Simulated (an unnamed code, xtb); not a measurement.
# Two structures of C4H8K+

Structure I is a singlet given by its coordinates and structure II is a singlet given by its coordinates. Both are isolated ions in the gas phase, relaxed with PBE0-D3(BJ)/pcseg-1.

I (Å):

```xyz
13

C    -0.3800   -0.1406    0.3298
C     0.1341    1.2650    0.3597
C     0.4767    1.8695   -0.9663
C     0.3455    1.9195    1.5142
K    -2.4461    3.0293    1.3886
H    -0.6402   -0.5148    1.3253
H    -1.2481   -0.2443   -0.3356
H     0.3928   -0.8041   -0.0819
H    -0.3677    1.8216   -1.6677
H     0.8177    2.9064   -0.8807
H     1.2861    1.2920   -1.4336
H     0.8201    2.9036    1.5274
H     0.1916    1.4290    2.4784
```

Close contacts (Å): C1–C2 1.50, C2–C3 1.50, C2–C4 1.34, C2–K5 3.29, C4–K5 3.01, C1–H6 1.09, C1–H7 1.10, C1–H8 1.10, C3–H9 1.10, C3–H10 1.09, C3–H11 1.10, C4–H12 1.09, C4–H13 1.09.

II (Å):

```xyz
13

C    -0.8587    0.4797    1.4766
C     0.5162    0.8334    1.0104
C     0.8527    1.7102    0.0510
C    -0.0669    2.5433   -0.7816
K     0.2276   -0.8389   -1.5677
H    -1.6583    0.8772    0.8416
H    -0.9920   -0.6058    1.5872
H    -1.0220    0.8919    2.4823
H     1.3357    0.3761    1.5723
H     1.9203    1.8989   -0.0944
H     0.2108    2.5306   -1.8452
H     0.0159    3.5961   -0.4775
H    -1.1236    2.2710   -0.6828
```

Close contacts (Å): C1–C2 1.49, C2–C3 1.34, C2–K5 3.09, C3–C4 1.49, C3–K5 3.08, C1–H6 1.10, C1–H7 1.10, C1–H8 1.10, C2–H9 1.09, C3–H10 1.09, C4–H11 1.10, C4–H12 1.10, C4–H13 1.10.

Runs give these differences E(II) − E(I): GFN2-xTB +3.2 kcal/mol; HF/STO-3G +1.5 kcal/mol (at GFN2-xTB geometries); r2SCAN-D4/def2-SVP +3.0 kcal/mol (at GFN2-xTB geometries).

Estimate E(II) − E(I) at the level CCSD(T)/def2-SVP + ΔMP2/def2-TZVPP.

Calculated at CCSD(T)/def2-SVP + ΔMP2/def2-TZVPP: E(II) − E(I) = +2.3 kcal/mol, so structure I lies lower.

The same difference at several levels:

```
                             level             geometry  E(II) − E(I) (kcal/mol)  departure from the last row (kcal/mol)  job, with rough time for the two
                          GFN2-xTB             GFN2-xTB                      +3.2                                    +0.9                      optimisation
                         HF/STO-3G             GFN2-xTB                      +1.5                                    −0.8              single point, 0.44 s
                r2SCAN-D4/def2-SVP             GFN2-xTB                      +3.0                                    +0.7               single point, 6.6 s
               PBE0-D3(BJ)/pcseg-1  PBE0-D3(BJ)/pcseg-1                      +1.8                                    −0.5             optimisation, 1.9 min
                       HF/def2-SVP  PBE0-D3(BJ)/pcseg-1                      +2.6                                    +0.3           part of the CCSD(T) run
                      MP2/def2-SVP  PBE0-D3(BJ)/pcseg-1                      +2.4                                    +0.1           part of the CCSD(T) run
                  CCSD(T)/def2-SVP  PBE0-D3(BJ)/pcseg-1                      +2.3                                     0.0                      single point
CCSD(T)/def2-SVP + ΔMP2/def2-TZVPP  PBE0-D3(BJ)/pcseg-1                      +2.3                                                        single point, 48 s
```

The levels shown agree on the order. The largest departure from CCSD(T)/def2-SVP + ΔMP2/def2-TZVPP is that of GFN2-xTB, 0.9 kcal/mol. The last row adds to CCSD(T) the change of the MP2 difference between the two basis sets, here 0.0 kcal/mol.

With harmonic frequencies from PBE0-D3(BJ)/pcseg-1 (ideal gas, rigid rotor, one conformer each, 298.15 K, 1 atm): on the last row, ΔE + ΔZPE = +2.5 kcal/mol. A mode under 50 cm⁻¹ makes harmonic enthalpies and free energies unreliable, so none is given.

The correlated steps freeze 9 core orbitals; the last core shell of K is correlated, in a basis made for valence electrons. Programs: unnamed code, xtb 6.7.1; the last row on 2 threads of Arm Neoverse V1 on a shared host.
